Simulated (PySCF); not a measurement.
Order these species by their calculated properties.

Each SMILES stands for a single optimised conformer of the isolated species, non-relativistic unless stated. Electronic properties by PySCF.

The conformers computed, where there is a choice (atom-mapped SMILES and torsion angles):
- `[CH3:1][S:2](=[O:3])(=[O:4])[c:5]1[cH:6][o:7][c:8]([F:9])[n:10]1`: C1–S2–C5–C6 165°
- `[CH3:1][P:2]([CH2:3][OH:4])[CH:5]1[CH2:6][CH2:7][CH2:8]1`: C1–P2–C3–O4 172°, C1–P2–C5–C6 -179°, H–O4–C3–P2 58°
- `[CH3:1][CH:2]([CH3:3])[P:4]1(=[O:5])[CH2:6][CH2:7][CH2:8]1`: C1–C2–P4–O5 -60°
- `[CH3:1][CH2:2][CH2:3][CH2:4]/[P:5]=[CH:6]/[O:7][CH3:8]`: C1–C2–C3–C4 179°, C2–C3–C4–P5 179°, C3–C4–P5–C6 80°, P5–C6–O7–C8 180°
- `[F:1]/[CH:2]=[C:3]1\[C@@H:4]([CH2:5][F:6])[CH2:7][C@H:8]1[CH:9]([Cl:10])[Cl:11]`: C3–C4–C5–F6 175°, C7–C8–C9–Cl10 57°
- `[CH2:1]=[CH:2][P@:3]([CH3:4])(=[O:5])[CH2:6][CH2:7][CH3:8]`: C1–C2–P3–C4 127°, C2–P3–C6–C7 180°, P3–C6–C7–C8 -172°
- `[CH3:1][CH2:2][C@@H:3]1[C@H:4]([CH3:5])[P@@:6]1([CH3:7])=[O:8]`: C1–C2–C3–C4 161°
- `[CH2:1]=[CH:2][SiH2:3][Si@@:4]([CH3:5])([PH2:6])[CH:7]=[O:8]`: C1–C2–Si3–Si4 -103°, C2–Si3–Si4–C5 -86°, Si3–Si4–C7–O8 2°, H–P6–Si4–Si3 41°, H–P6–Si4–Si3 -52°

The conformers of `CCP1CCOCC1` aren't listed.

Problem. Rank by dipole moment, highest first (PBE0/pcSseg-1 at GFN2-xTB geometries).
A. `CC(C)P1(=O)CCC1`
B. `CCCC/P=C/OC`
C. `n1c(coc1F)S(=O)(C)=O`
D. `F/C=C1\[C@@H](CF)C[C@H]1C(Cl)Cl`
E. `C[C@@H]1C[P@](C)(=O)[C@@H]1C`
F. `CP(CO)C1CCC1`

Solution. E (4.06 D), A (3.87 D), B (3.07 D), C (2.74 D), D (2.39 D), F (1.17 D).

Problem. Rank by smallest rotational constant, lowest first (GFN2-xTB).
A. `CC(C)P1(=O)CCC1`
B. `CS(=O)(=O)c1coc(F)n1`
C. `[C@H]1(C[P@]([C@@H]1C)(C)=O)C`
D. `C=C[P@](C)(=O)CCC`
E. `CCCC/P=C/OC`
F. `F/C=C1\[C@@H](CF)C[C@H]1C(Cl)Cl`

Solution. F (0.466 GHz), E (0.546 GHz), B (0.646 GHz), D (0.893 GHz), C (1.163 GHz), A (1.298 GHz).

Problem. Rank by HOMO–LUMO gap, lowest first (PBE0/pcSseg-1 at GFN2-xTB geometries).
A. `C[P@]1(=O)C[C@H]([C@H]1C)C`
B. `C1COCCP1CC`
C. `CC[C@@H]1[C@H](C)[P@@]1(C)=O`
D. `P[Si@]([SiH2]C=C)(C=O)C`
E. `F/C=C1\[C@@H](CF)C[C@H]1C(Cl)Cl`
F. `C=C[P@](C)(=O)CCC`

Solution. D (5.31 eV), F (7.02 eV), E (7.13 eV), C (7.37 eV), B (7.60 eV), A (8.19 eV).

Problem. Give the two extremes of that set in kcal/mol.

Solution. `C=C[SiH2][Si@@](C)(P)C=O`: 122 kcal/mol; `C[C@@H]1C[P@](C)(=O)[C@@H]1C`: 189 kcal/mol.

Problem. Rank by HOMO energy, highest first (PBE0/pcSseg-1 at GFN2-xTB geometries).
A. `CCCC/P=C/OC`
B. `CC[C@@H]1[C@H](C)[P@@]1(C)=O`
C. `C=C[P@](C)(=O)CCC`
D. `C[C@@H]1C[P@](C)(=O)[C@@H]1C`
E. `C[Si@](C=O)([SiH2]C=C)P`
F. `CS(=O)(=O)c1coc(F)n1`

Solution. A (-6.12 eV), B (-6.62 eV), E (-6.79 eV), D (-7.37 eV), C (-7.48 eV), F (-7.97 eV).

Problem. Give the two extremes of that set in hartree.

Solution. `CS(=O)(=O)c1coc(F)n1`: -0.293 Eh; `CCCC/P=C/OC`: -0.225 Eh.

Cost: 10 timed runs behind this (PBE0/pcSseg-1 NMR shielding; inputs of 14 to 21 atoms) needed 21 s to 2.4 min of wall time each (median 54 s), on one thread of various AMD EPYC and Arm Neoverse processors (where recorded). Some hosts were shared with other jobs.
